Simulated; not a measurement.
Values are calculated unless marked as measured or tabulated.
All-electron atom: Hs in [Rn] 5f14 6d6 7s2 (the NIST ground configuration). Level of theory: scalar-relativistic Kohn-Sham, exchange-only B88, spin-polarised, spherical densities, finite nucleus; open shells are filled with parallel spins first (spin-orbit coupling, left out, can overturn this in heavy ions); Fermi nuclear charge, rms radius 5.97 fm (estimated from 0.836 A^(1/3) + 0.57 fm) (a radial shooting solver on a logarithmic mesh with Libxc functionals).

Local quantities along the radius. ELF = 1/(1 + alpha^2) is the electron localisation function; alpha = (tau - tau_W)/tau_unif compares the Pauli kinetic energy density with that of the uniform gas (summed over spins); r v_xc is r times the local exchange-correlation potential of spin up (hartree bohr); s = |grad rho|/(2 (3 pi^2)^(1/3) rho^(4/3)) is the reduced gradient; 4 pi r^2 rho is in e/bohr. tau is taken from the large components.

r (bohr)     ELF    alpha   r v_xc       s  4 pi r^2 rho
0.0008759  1.000  0.01672  -0.1940   1.016         47.40
0.001197   1.000  0.02134  -0.2245  0.8940         65.26
0.001648   0.999  0.02885  -0.2625  0.8049         87.92
0.002251   0.998  0.04127  -0.3060  0.7498         113.1
0.0031     0.996  0.06490  -0.3553  0.7240         139.0
0.004236   0.988   0.1121  -0.4045  0.7276         158.9
0.005833   0.953   0.2229  -0.4505  0.7565         167.1
0.007969   0.810   0.4850  -0.4852  0.7853         160.0
0.01097    0.483    1.035  -0.5105  0.7278         145.1
0.01499    0.335    1.409  -0.5461  0.4937         144.2
0.02065    0.515   0.9712  -0.6609  0.2949         175.1
0.02821    0.734   0.6028  -0.8058  0.3251         216.2
0.03884    0.686   0.6770  -0.8839  0.4506         215.7
0.05307    0.386    1.261  -0.8900  0.4250         180.5
0.07308    0.475    1.051   -1.029  0.1987         194.6
0.09984    0.697   0.6593   -1.225  0.2998         220.5
0.1375     0.424    1.166   -1.189  0.4142         165.2
0.1878     0.466    1.071   -1.308  0.1620         156.8
0.2587     0.703   0.6498   -1.500  0.3401         158.4
0.3534     0.350    1.362   -1.280  0.5102         83.17
0.4866     0.527   0.9476   -1.376  0.2071         67.30
0.6648     0.607   0.8044   -1.441  0.3883         56.73
0.9156     0.456    1.092   -1.287  0.4932         30.96
1.251      0.509   0.9816   -1.208  0.5697         16.51
1.723      0.457    1.089   -1.103  0.7120         7.715
2.353      0.434    1.141  -0.9759  0.8302         3.586
3.241      0.415    1.187  -0.7741   1.246         1.414
4.427      0.204    1.976  -0.5285   2.319        0.3655
6.097      0.027    6.007  -0.3314   5.334       0.04843
8.329      0.001    33.66  -0.2072   15.07      0.003213

On this mesh the ELF has minima near r = 0.015, 0.062, 0.16, 0.41, 0.92 bohr, which separate the shells, and maxima near 0.033 (0.75), 0.100 (0.70), 0.26 (0.70), 0.57 (0.65), 1.3 (0.51), 2.8 (0.44).

Time and hardware: the run behind this took 0.38 s of wall time on one thread (processor not recorded).
